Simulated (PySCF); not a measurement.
Molecule: SMILES C=CC[AsH][GeH3], C₃H₉AsGe.

Bonds (- single, = double, # triple, : aromatic): C1=C2, C2-C3, C3-As4, As4-Ge5. C1 carries H6, H7; C2 carries H8; C3 carries H9, H10; As4 carries H11; Ge5 carries H12, H13, H14. H7 is cis to C3; H6 is trans to C3.

Frames of a GFN2-xTB Langevin trajectory at 300 K; GIAO PBE0/pcSseg-1 shieldings in PySCF 2.14.0 with density-fitted response routines, gas phase, non-relativistic; equivalent atoms averaged within each frame.

Chemical shifts δ = σref − σ; 13C (186.93 ppm) and 1H (31.72 ppm) vs TMS; AsH3 for 75As (1988.70 ppm); GeMe4 for 73Ge (1330.96 ppm), all at this level. The references are static minima.

**Question.** How do the shifts (ppm) fluctuate along the trajectory?

**Answer.** 
| time (fs) | C2 | C1 | C3 | As4 | Ge5 | H6 | H8 | H7 | H12/H13/H14 | H9/H10 |
| --- | --- | --- | --- | --- | --- | --- | --- | --- | --- | --- |
| 250 | 146.5 | 114.8 | 23.2 | 307 | -273 | 5.34 | 5.19 | 4.65 | 3.86 | 1.69 |
| 425 | 138.3 | 112.5 | 19.9 | 334 | -278 | 5.59 | 6.01 | 4.71 | 3.68 | 2.13 |
| 625 | 144.5 | 120.8 | 32.9 | 273 | -278 | 5.14 | 6.35 | 5.80 | 4.04 | 2.71 |
| 800 | 143.3 | 120.7 | 27.3 | 258 | -274 | 4.84 | 5.49 | 4.19 | 3.94 | 2.55 |
| 1000 | 147.2 | 119.1 | 28.5 | 277 | -285 | 5.67 | 5.54 | 5.91 | 3.96 | 2.48 |
| mean of frames | 144.0 | 117.6 | 26.4 | 290 | -277 | 5.32 | 5.72 | 5.05 | 3.90 | 2.31 |
| standard deviation | 3.5 | 3.7 | 5.0 | 31 | 5 | 0.34 | 0.46 | 0.76 | 0.14 | 0.41 |

5 frames give an uncertainty of the mean of about the standard deviation over 2.2 at best, since frames this close in time may not be independent; classical motion lacks zero-point vibration, and the reference would need the same averaging.

Time and hardware: 5 timed runs behind this (PBE0/pcSseg-1 NMR shielding; inputs of 14 atoms) took 23 to 32 s of wall time each (median 24 s), on one thread of Intel Xeon Platinum 8488C. The hosts were shared, so the times are rough.
